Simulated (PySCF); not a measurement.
Compound: C₁₀H₉FS.
SMILES with atom numbers: `[F:1][c:2]1[cH:3][cH:4][c:5]([SH:6])[c:7]2[c:8]1[CH2:9][CH2:10][CH:11]=[CH:12]2` (hydrogens: H13 on C3; H14 on C4; H15 on S6; H16, H17 on C9; H18, H19 on C10; H20 on C11; H21 on C12)

Level of theory: PBE0-D3(BJ)/def2-SVP geometry optimisation, gas phase in PySCF 2.14.0.

**Question.** What internal coordinates does the optimisation give?

**Answer.** 
```tsv
bond	length (pm)	order
F1–C2	133.7	single
C2–C3	138.9	aromatic
C3–C4	138.9	aromatic
C4–C5	139.9	aromatic
C5–S6	177.3	single
C5–C7	141.0	aromatic
C7–C8	141.0	aromatic
C8–C9	150.4	single
C9–C10	152.3	single
C10–C11	149.9	single
C11=C12	134.3	double
C2–C8	138.8	aromatic
C7–C12	146.3	single
C3–H13	109.1	single
C4–H14	109.2	single
S6–H15	134.8	single
C9–H16, C9–H17	110.3	single
C10–H18, C10–H19	110.4	single
C11–H20	109.4	single
C12–H21	109.3	single
```

Bonds in one row agree within 1 pm and their mean is given. Orders are formal, as drawn. A selection of angles:
```tsv
angle	degrees
F1–C2–C3	118.9
F1–C2–C8	118.9
C3–C2–C8	122.2
C2–C3–C4	119.0
C2–C3–H13	119.5
C4–C3–H13	121.5
C3–C4–C5	120.7
C3–C4–H14	119.3
C5–C4–H14	120.0
C4–C5–S6	121.5
C4–C5–C7	119.7
S6–C5–C7	118.8
C5–S6–H15	95.9
C5–C7–C8	119.7
C5–C7–C12	122.4
C8–C7–C12	117.9
C7–C8–C9	119.4
C2–C8–C7	118.7
C2–C8–C9	121.7
C8–C9–C10	112.1
C8–C9–H16	110.0
C8–C9–H17	107.9
C10–C9–H16	111.3
C10–C9–H17	109.0
H16–C9–H17	106.4
C9–C10–C11	111.0
C9–C10–H18	110.2
C11–C10–H18	108.9
C11–C10–H19	110.7
H18–C10–H19	105.9
C10–C11–C12	121.0
C10–C11–H20	119.1
C12–C11–H20	119.8
C11–C12–H21	120.4
C7–C12–C11	121.6
C7–C12–H21	118.0
```

Torsions: C7–C8–C9–C10 34° (synclinal); C8–C9–C10–C11 -46° (synclinal); C9–C10–C11–C12 31° (synclinal); C10–C11–C12–C7 0° (synperiplanar); C5–C7–C12–C11 164° (antiperiplanar); H15–S6–C5–C4 -16° (synperiplanar). The mirror-image conformer, all signs reversed, is as good.

The 6-membered ring C2–C3–C4–C5–C7–C8 has internal angles of 118.7° to 122.2° (sum 720°, against 720° for a flat polygon); it is planar, 0.00 Å rms from its mean plane, widest ring torsion 1°. The C–C distances run from 1.343 Å (C11=C12, drawn double) to 1.523 Å (C9–C10, drawn single), a spread of 0.180 Å. S6 (thiol sulfur) is bent (angle 95.9°). Of the pairs four or more bonds apart, S6···H21 is among the closest relative to their van der Waals radii: 2.62 Å, 87 % of the sum of Bondi's values. The 6-membered ring C7–C8–C9–C10–C11–C12 has internal angles of 111.0° to 121.6° (sum 703°, against 720° for a flat polygon); it is puckered, 0.17 Å rms from its mean plane, widest ring torsion 46°.

Point group: C1 (no symmetry element, even within 0.4 Å). PBE0-D3(BJ)/def2-SVP frequencies: not computed here. The numbers are those of one conformer (C4–C5–S6–H -16°, C7–C8–C9–C10 34°, C8–C9–C10–C11 -46°, C9–C10–C11–C12 31°, C5–C7–C12–C11 164°).

The PBE0-D3(BJ)/def2-SVP geometry optimisation behind this (21 atoms in its input) took 12 min (wall time) on one thread (processor not recorded).
